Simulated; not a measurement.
`C[Si](N)(O)[SiH3]` + H₂ → `C[SiH](O)[SiH3]` + NH₃  (hydrogenolysis of the Si–N bond)

Computed with an electronic-structure code on PBE0-D4/def2-TZVP structures; ΔE is electronic, products minus reactants. CBS: MP2 limit from def2 TZ/QZ plus the TZ coupled-cluster correction, frozen cores. This one scheme is used for every species. DFT in def2-TZVPP. B3LYP here is the variant with VWN-RPA as its local correlation; programs differ in this. Each species was taken in one conformer, which may not be the lowest.

```csv
level,ΔE (eV)
PBE-D4,0.47
PBE0-D4,0.45
B3LYP-D4,0.49
B2PLYP,0.44
HF/def2-TZVPP,0.30
SCS-MP2/def2-TZVPP,0.47
CCSD/def2-TZVPP,0.42
MP2/CBS(def2),0.56
```

(1) What does CCSD(T)/CBS give? (Best estimate.)

Largest T1 diagnostic among the species: 0.012.

## Answers

(1) The calculation gave: +0.49 eV. The listed levels differ from it by -0.02, -0.04, 0.00, -0.05, -0.19, -0.02, -0.07, 0.07 eV.

The D4 term adds +0.11 eV with B3LYP and +0.06 eV with PBE0; it sums over pairs of atoms, weighted by their polarisabilities, and B3LYP, whose exchange is more repulsive, gets the larger term. In def2-TZVPP, CCSD(T) changes the Hartree–Fock value by +0.16 eV (the triples alone add +0.04 eV) and MP2 changes it by +0.23 eV.

CCSD(T)/CBS has its own doubt, a few kJ/mol and more with outer-core shells, so smaller differences from it don't rank the levels.

Wall-clock times of runs on species here (2 to 14 atoms): PBE0-D4/def2-TZVPP single point (4 runs), 0.05 to 4.3 s each on 2 to 4 threads, plus one NVIDIA H100 GPU for one of the runs; PBE0-D4/def2-TZVP relaxation (4 runs), 0.15 to 26 s each on 2 to 4 threads, plus one NVIDIA H100 GPU for one of the runs. The processor was AMD EPYC 7R13 (where recorded). Some hosts and some GPUs were shared, so the times are rough. The program was a development build.
